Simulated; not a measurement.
Steps of a relaxation of C2H8GeOSe, SMILES `C[O][GeH]([CH3])[SeH]` with RKS PBE0-D4/def2-TZVP.

```sh
$ dft run in.yaml --threads 2 --pin off --events-out ev --progress --plain --max-ram 32768MiB --backend cuda --devices 0, --max-vram 18GiB
```

```yaml
crystal:
  periodic: [false, false, false]
  atoms:
    - {symbol: C, position_ang: [0.140480, -1.409940, 1.623410]}
    - {symbol: O, position_ang: [-0.527710, -0.187990, 1.404860]}
    - {symbol: Ge, position_ang: [-0.235400, 0.948630, 0.094040]}
    - {symbol: C, position_ang: [-0.763750, 0.205290, -1.680120]}
    - {symbol: Se, position_ang: [2.072400, 1.465050, 0.121040]}
    - {symbol: H, position_ang: [1.221040, -1.310140, 1.483820]}
    - {symbol: H, position_ang: [-0.054820, -1.706880, 2.654380]}
    - {symbol: H, position_ang: [-0.230650, -2.187320, 0.950900]}
    - {symbol: H, position_ang: [-1.108290, 2.069790, 0.616270]}
    - {symbol: H, position_ang: [-0.074290, -0.584310, -1.972250]}
    - {symbol: H, position_ang: [-1.764950, -0.208290, -1.611590]}
    - {symbol: H, position_ang: [-0.753170, 0.976290, -2.443890]}
    - {symbol: H, position_ang: [2.079120, 1.929820, -1.240850]}
basis:
  gaussian: {orbitals: def2-TZVP}
hamiltonian: {xc: pbe0, dispersion: d4}
relax: {f_tol: 0.005, max_steps: 150}
```

Positions (Å) and forces (eV/Å) along the path, 11 of 17 steps:

```xyz
13
step=1 energy=-126102.8385 eV
C     0.140   -1.410    1.623   -0.073    0.369   -0.183
O    -0.528   -0.188    1.405    0.020   -0.395    0.389
Ge   -0.235    0.949    0.094   -0.110   -0.431   -0.825
C    -0.764    0.205   -1.680    0.315    0.191    0.649
Se    2.072    1.465    0.121    0.061   -0.181    0.705
H     1.221   -1.310    1.484    0.086   -0.064    0.010
H    -0.055   -1.707    2.654    0.018   -0.085    0.032
H    -0.231   -2.187    0.951    0.000   -0.128   -0.037
H    -1.108    2.070    0.616   -0.180    0.453   -0.096
H    -0.074   -0.584   -1.972    0.085   -0.038    0.034
H    -1.765   -0.208   -1.612   -0.197   -0.038    0.074
H    -0.753    0.976   -2.444    0.024    0.188   -0.083
H     2.079    1.930   -1.241   -0.047    0.161   -0.669
13
step=2 energy=-126102.9047 eV
C     0.155   -1.409    1.599   -0.052    0.208   -0.102
O    -0.528   -0.189    1.426   -0.139   -0.117    0.241
Ge   -0.275    0.955    0.103    0.061   -0.093   -0.223
C    -0.750    0.208   -1.645    0.107    0.041    0.270
Se    2.041    1.448    0.154    0.005    0.049    0.065
H     1.235   -1.304    1.445    0.031   -0.009   -0.016
H    -0.017   -1.738    2.626    0.012   -0.031   -0.017
H    -0.222   -2.180    0.918    0.006   -0.047   -0.032
H    -1.136    2.153    0.532    0.007   -0.021   -0.033
H    -0.062   -0.601   -1.894   -0.036    0.017   -0.005
H    -1.768   -0.178   -1.598   -0.033   -0.009   -0.042
H    -0.690    0.978   -2.416   -0.009    0.011    0.003
H     2.016    1.858   -1.251    0.041    0.002   -0.108
13
step=3 energy=-126102.9167 eV
C     0.148   -1.403    1.580    0.009    0.050   -0.040
O    -0.555   -0.192    1.440   -0.039    0.002    0.154
Ge   -0.278    0.952    0.119   -0.008    0.108   -0.091
C    -0.745    0.199   -1.611    0.015   -0.043   -0.001
Se    2.036    1.474    0.147    0.017    0.065   -0.043
H     1.227   -1.277    1.431   -0.006   -0.008   -0.002
H    -0.018   -1.767    2.598    0.011   -0.006   -0.045
H    -0.211   -2.166    0.878    0.001    0.003   -0.011
H    -1.147    2.164    0.509    0.059   -0.088    0.013
H    -0.068   -0.624   -1.847   -0.048    0.024   -0.025
H    -1.773   -0.170   -1.579    0.036    0.012   -0.027
H    -0.661    0.965   -2.385   -0.009   -0.041    0.015
H     2.043    1.844   -1.280   -0.037   -0.077    0.104
13
step=4 energy=-126102.9327 eV
C     0.160   -1.374    1.552   -0.100    0.006   -0.074
O    -0.549   -0.156    1.492    0.093    0.003   -0.125
Ge   -0.296    0.972    0.132   -0.043   -0.120    0.202
C    -0.744    0.192   -1.592    0.029   -0.037    0.016
Se    1.988    1.565    0.184    0.104    0.049   -0.213
H     1.241   -1.236    1.433    0.008    0.032   -0.007
H    -0.021   -1.823    2.533   -0.016    0.027   -0.035
H    -0.183   -2.080    0.783    0.025    0.007    0.046
H    -1.164    2.162    0.537   -0.111    0.080    0.004
H    -0.069   -0.635   -1.809    0.001   -0.022   -0.019
H    -1.771   -0.174   -1.579   -0.009    0.002    0.019
H    -0.646    0.943   -2.377    0.004    0.016    0.009
H     2.054    1.645   -1.289    0.014   -0.042    0.177
13
step=6 energy=-126102.9496 eV
C     0.173   -1.369    1.513    0.007    0.074   -0.101
O    -0.503   -0.135    1.505   -0.091    0.008   -0.043
Ge   -0.314    1.011    0.157    0.014    0.125    0.104
C    -0.738    0.198   -1.560   -0.011    0.013   -0.021
Se    1.933    1.791    0.147   -0.116   -0.119   -0.212
H     1.256   -1.238    1.419    0.065   -0.014    0.016
H    -0.037   -1.860    2.465    0.006   -0.003    0.022
H    -0.165   -2.032    0.706   -0.011    0.002    0.005
H    -1.264    2.155    0.566    0.096   -0.095   -0.027
H    -0.076   -0.646   -1.757    0.010   -0.016    0.004
H    -1.772   -0.151   -1.550    0.022   -0.011    0.013
H    -0.622    0.929   -2.363    0.007   -0.005    0.060
H     2.128    1.345   -1.247    0.003    0.041    0.182
13
step=8 energy=-126102.9585 eV
C     0.178   -1.352    1.496   -0.011    0.019    0.003
O    -0.529   -0.136    1.498   -0.023   -0.033    0.001
Ge   -0.327    1.019    0.163    0.010    0.026   -0.006
C    -0.740    0.201   -1.553    0.001   -0.002    0.002
Se    1.915    1.784    0.142   -0.019   -0.017   -0.049
H     1.261   -1.200    1.406    0.007    0.009    0.000
H    -0.020   -1.854    2.446    0.017   -0.010   -0.001
H    -0.148   -2.019    0.687    0.003    0.006   -0.006
H    -1.267    2.161    0.568    0.020    0.004    0.005
H    -0.058   -0.625   -1.757   -0.001    0.012    0.007
H    -1.764   -0.175   -1.539   -0.002   -0.008   -0.001
H    -0.644    0.944   -2.346   -0.001   -0.002   -0.006
H     2.143    1.254   -1.210    0.001   -0.004    0.051
13
step=10 energy=-126102.9620 eV
C     0.194   -1.328    1.471    0.017    0.014   -0.008
O    -0.565   -0.143    1.486    0.014   -0.034   -0.008
Ge   -0.357    1.030    0.165   -0.054    0.049   -0.021
C    -0.761    0.212   -1.551   -0.039    0.000   -0.001
Se    1.876    1.800    0.131    0.137   -0.079   -0.202
H     1.270   -1.124    1.383   -0.019   -0.011    0.012
H     0.022   -1.854    2.414   -0.002    0.013   -0.008
H    -0.101   -1.996    0.651    0.003    0.003    0.012
H    -1.285    2.184    0.579    0.067   -0.052   -0.015
H    -0.051   -0.589   -1.755   -0.004   -0.008   -0.016
H    -1.771   -0.202   -1.529    0.004   -0.007   -0.014
H    -0.694    0.958   -2.344    0.002   -0.009    0.008
H     2.222    1.053   -1.101   -0.125    0.120    0.260
13
step=14 energy=-126102.9698 eV
C     0.236   -1.311    1.469    0.004    0.007   -0.003
O    -0.573   -0.162    1.448   -0.004   -0.001   -0.002
Ge   -0.368    1.030    0.143   -0.003    0.002    0.005
C    -0.808    0.230   -1.574    0.000   -0.002    0.000
Se    1.858    1.824    0.105    0.001    0.002   -0.001
H     1.305   -1.059    1.472    0.000   -0.006    0.003
H     0.014   -1.864    2.385    0.001    0.001    0.001
H     0.038   -1.974    0.616    0.001   -0.001   -0.001
H    -1.274    2.188    0.576   -0.001    0.002    0.001
H    -0.112   -0.579   -1.801    0.000   -0.002   -0.005
H    -1.822   -0.173   -1.539    0.001    0.001    0.002
H    -0.745    0.981   -2.361    0.001    0.000    0.001
H     2.251    0.870   -0.939    0.000   -0.002    0.000
13
step=15 energy=-126102.9699 eV
C     0.242   -1.309    1.470    0.006    0.001   -0.005
O    -0.575   -0.166    1.443    0.002    0.000   -0.001
Ge   -0.370    1.030    0.141    0.008   -0.009   -0.003
C    -0.814    0.232   -1.576   -0.002   -0.002   -0.001
Se    1.855    1.825    0.099    0.003   -0.010   -0.007
H     1.308   -1.050    1.488   -0.013   -0.006    0.001
H     0.010   -1.867    2.380    0.003    0.000   -0.004
H     0.059   -1.971    0.612    0.003    0.009    0.010
H    -1.273    2.189    0.576   -0.005    0.005    0.001
H    -0.120   -0.577   -1.808   -0.001    0.002    0.000
H    -1.828   -0.169   -1.540    0.000    0.000    0.000
H    -0.751    0.986   -2.362    0.001    0.001   -0.001
H     2.257    0.848   -0.923   -0.006    0.010    0.010
13
step=16 energy=-126102.9699 eV
C     0.242   -1.309    1.471    0.002    0.002   -0.004
O    -0.575   -0.166    1.443    0.001   -0.003    0.000
Ge   -0.369    1.029    0.140   -0.004    0.003    0.006
C    -0.814    0.233   -1.577    0.002   -0.001    0.001
Se    1.857    1.822    0.100   -0.002   -0.008   -0.006
H     1.309   -1.050    1.494   -0.007   -0.002    0.000
H     0.007   -1.868    2.380    0.001    0.000   -0.003
H     0.064   -1.969    0.611    0.002    0.004    0.006
H    -1.272    2.188    0.575   -0.001    0.000   -0.001
H    -0.120   -0.575   -1.810   -0.001    0.000   -0.001
H    -1.828   -0.169   -1.540    0.001    0.000    0.001
H    -0.753    0.987   -2.362    0.001    0.000    0.000
H     2.251    0.847   -0.925    0.006    0.004    0.002
13
step=17 energy=-126102.9699 eV
C     0.242   -1.309    1.472    0.002   -0.002    0.000
O    -0.576   -0.166    1.443   -0.002    0.003    0.001
Ge   -0.369    1.029    0.140    0.000   -0.001   -0.001
C    -0.814    0.233   -1.577    0.000   -0.001    0.000
Se    1.857    1.821    0.099   -0.001    0.001    0.002
H     1.308   -1.049    1.497    0.001    0.000    0.000
H     0.006   -1.870    2.379    0.000    0.000    0.000
H     0.066   -1.968    0.611    0.000    0.000   -0.001
H    -1.272    2.188    0.576   -0.001    0.001    0.000
H    -0.121   -0.576   -1.810    0.000    0.000    0.000
H    -1.828   -0.169   -1.540    0.000    0.000    0.000
H    -0.753    0.987   -2.362    0.000    0.000    0.000
H     2.254    0.849   -0.927    0.001   -0.001   -0.001
```

Hardware: 2 threads of an AMD EPYC 7R13 on a shared host and a share of an NVIDIA H100 80 GB. Wall time 52 s, peak host memory 0.94 GiB.
